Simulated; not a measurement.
`[NH2][GeH2][CH]=S` + `CCN` → `CCNC=S` + `[NH2][GeH3]`  (substitution at a C–Ge bond)

Gas-phase electronic energies from the program, PBE0-D4/def2-TZVP geometries. CCSD(T)/CBS adds triple-zeta CCSD(T) − MP2 to the extrapolated MP2 energy (def2 sets, frozen cores). DFT in def2-TZVPP. B3LYP here is the variant with VWN-RPA as its local correlation; programs differ in this. For Ge outer-core shells are correlated without core-valence functions, which leaves a few kJ/mol of doubt a bond. Scalar relativity is left out up to krypton. One conformer a species, not always the lowest.

```tsv
level	ΔE (kcal/mol)	difference from CCSD(T)/CBS
PBE-D4	-17.0	-5.8
r2SCAN-D4	-17.5	-6.3
PBE0-D4	-16.7	-5.5
B3LYP-D4	-15.9	-4.7
ωB97X-V	-15.1	-3.9
ωB97M-V	-14.1	-2.9
B2PLYP	-14.5	-3.3
PBE	-17.0	-5.8
r2SCAN	-17.5	-6.3
PBE0	-16.8	-5.6
B3LYP	-15.9	-4.7
HF/def2-TZVPP	-15.0	-3.8
MP2/def2-TZVPP	-12.2	-1.0
SCS-MP2/def2-TZVPP	-11.5	-0.3
CCSD/def2-TZVPP	-11.1	0.1
CCSD(T)/def2-TZVPP	-11.3	-0.1
HF/def2-QZVPP	-15.1	-3.9
MP2/def2-QZVPP	-12.2	-1.0
SCS-MP2/def2-QZVPP	-11.5	-0.3
HF/CBS(def2)	-15.1	-3.9
MP2/CBS(def2)	-12.2	-1.0
CCSD/CBS(def2)	-11.1	0.1
CCSD(T)/CBS	-11.2	0
```

Largest T1 diagnostic among the species: 0.015.

In def2-TZVPP, CCSD(T) changes the Hartree–Fock value by +3.7 kcal/mol (the triples alone add −0.1 kcal/mol) and MP2 changes it by +2.7 kcal/mol.

CCSD(T)/CBS has its own doubt, a few kJ/mol and more with outer-core shells, so smaller differences from it don't rank the levels.

Wall-clock times of runs on species here (7 to 12 atoms): PBE-D4/def2-TZVPP single point (4 runs), 1.2 to 2.6 s each; r2SCAN-D4/def2-TZVPP single point (4 runs), 2 to 5.5 s each; MP2/def2-QZVPP single point (4 runs), 8.5 to 33 s each; CCSD(T)/def2-TZVPP single point (4 runs), 19 s to 3.3 min each. They ran on 2 to 4 threads of Arm Neoverse V1 or Arm Neoverse V2 (where recorded). Some hosts were shared, so the times are rough. The program was a development build.
